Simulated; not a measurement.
Reactions of AlClH6OSi2, SMILES `O[SiH]([SiH3])[AlH][Cl]`.

Computed with an electronic-structure code on PBE0-D4/def2-TZVP structures; ΔE is electronic, products minus reactants. CBS: MP2 limit from def2 TZ/QZ plus the TZ coupled-cluster correction, frozen cores. This one scheme is used for every species. DFT in def2-TZVPP. One conformer a species, not always the lowest. Close contacts that the SMILES don't draw, and that count in the energies: Al···F 2.02 Å in `FC[SiH2][AlH][Cl]`; H···Al 1.99 Å in `B[NH][AlH][Cl]`.

```json
{"reaction": "`O[SiH]([SiH3])[AlH][Cl]` + `CN[SiH3]` → `O[SiH]([SiH3])N[SiH3]` + `[CH3][AlH][Cl]`", "PBE-D4 (kJ/mol)": "-140", "HF/CBS(def2) (kJ/mol)": "-161", "PBE0-D4 (kJ/mol)": "-147", "MP2/CBS(def2) (kJ/mol)": "-175", "CCSD(T)/CBS(def2) (kJ/mol)": "-163"}
{"reaction": "`O[SiH]([SiH3])[AlH][Cl]` + `FC[SiH3]` → `FC[SiH2][AlH][Cl]` + `O[SiH2][SiH3]`", "PBE-D4 (kJ/mol)": "-19", "HF/CBS(def2) (kJ/mol)": "-17", "PBE0-D4 (kJ/mol)": "-20", "MP2/CBS(def2) (kJ/mol)": "-27", "CCSD(T)/CBS(def2) (kJ/mol)": "-27"}
{"reaction": "`O[SiH]([SiH3])[AlH][Cl]` + H₂ → `[AlH2][Cl]` + `O[SiH2][SiH3]`", "PBE-D4 (kJ/mol)": "4", "HF/CBS(def2) (kJ/mol)": "-51", "PBE0-D4 (kJ/mol)": "-4", "MP2/CBS(def2) (kJ/mol)": "-14", "CCSD(T)/CBS(def2) (kJ/mol)": "-14"}
{"reaction": "`O[SiH]([SiH3])[AlH][Cl]` + `BNB` → `B[NH][AlH][Cl]` + `B[SiH](O)[SiH3]`", "PBE-D4 (kJ/mol)": "52", "HF/CBS(def2) (kJ/mol)": "64", "PBE0-D4 (kJ/mol)": "53", "MP2/CBS(def2) (kJ/mol)": "47", "CCSD(T)/CBS(def2) (kJ/mol)": "47"}
{"reaction": "`O[SiH]([SiH3])[AlH][Cl]` + `S[SiH2]S` → `[SiH3]S[SiH2]S` + `O[SiH2][AlH][Cl]`", "PBE-D4 (kJ/mol)": "-48", "HF/CBS(def2) (kJ/mol)": "-64", "PBE0-D4 (kJ/mol)": "-53", "MP2/CBS(def2) (kJ/mol)": "-71", "CCSD(T)/CBS(def2) (kJ/mol)": "-61"}
{"reaction": "`O[SiH]([SiH3])[AlH][Cl]` + `BNC` → `BN(C)[SiH3]` + `O[SiH2][AlH][Cl]`", "PBE-D4 (kJ/mol)": "-9", "HF/CBS(def2) (kJ/mol)": "-46", "PBE0-D4 (kJ/mol)": "-15", "MP2/CBS(def2) (kJ/mol)": "-40", "CCSD(T)/CBS(def2) (kJ/mol)": "-32"}
```

Largest T1 diagnostic: 0.014, for `B[SiH](O)[SiH3]`.

Wall times of runs on species here (2 to 14 atoms): PBE-D4/def2-TZVPP single point (17 runs), 0.1 to 5.5 s each on 2 to 4 threads, plus one NVIDIA H100 GPU for one of the runs; PBE0-D4/def2-TZVP vibrational analysis (14 runs), 0.15 s to 5.3 min each on 2 to 4 threads. They ran on various AMD EPYC, Arm Neoverse and Intel Xeon processors (where recorded). Some hosts and some GPUs were shared, and the program was a development build.
